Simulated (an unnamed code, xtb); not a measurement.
One start relaxed at several levels (xtb for GFN2-xTB, else the unnamed code in def2-TZVP with def2 ECPs; correlated levels with the program's default frozen cores; the unnamed code runs restricted): [IF4]+, start shape: seesaw.

```xyz
5

I      0.3382    -0.2060     0.0441
F      0.9539     1.0990     1.4177
F     -0.2774    -1.5110    -1.3295
F      0.2331     1.2596    -1.3012
F     -1.2475    -0.6416     1.1686
```
Charge +1, spin multiplicity 1.

MP2 started from a stationary point reached with B3LYP (VWN5)-D3(BJ)/def2-TZVP with def2 ECPs. Bonds are judged by distance (1.2 times the sum of covalent radii, 1.32 for bridging hydrogen, 1.5 where pieces are held stiffly; atoms across a flat four-ring of two O, N, S or halogen bridges, and doubly bridged s-block atoms, are not joined).

```tsv
level	first stationary point	lowering from it (kcal/mol)	final structure	point group	F–I bonds (Å)	lowest mode (cm⁻¹)	rough cost (core-s, shared machine)
GFN2-xTB	minimum	0.0	same bonds, square pyramidal with the centre at the apex	C4v	1.870	112	-
B3LYP (VWN5)-D3(BJ)	minimum	0.0	same bonds, four-coordinate with largest angles of 165° and 102°	C2v	1.812 to 1.858	122	70
MP2	minimum	0.0	(withheld)	C2v	(withheld)	(withheld)	200 (from a pre-relaxed start)
```

Question: Estimate the withheld MP2 entries.

Answer: 
- MP2, final structure: same bonds, four-coordinate with largest angles of 164° and 102°
- MP2, F–I bonds (Å): 1.791 to 1.838
- MP2, lowest mode (cm⁻¹): 131
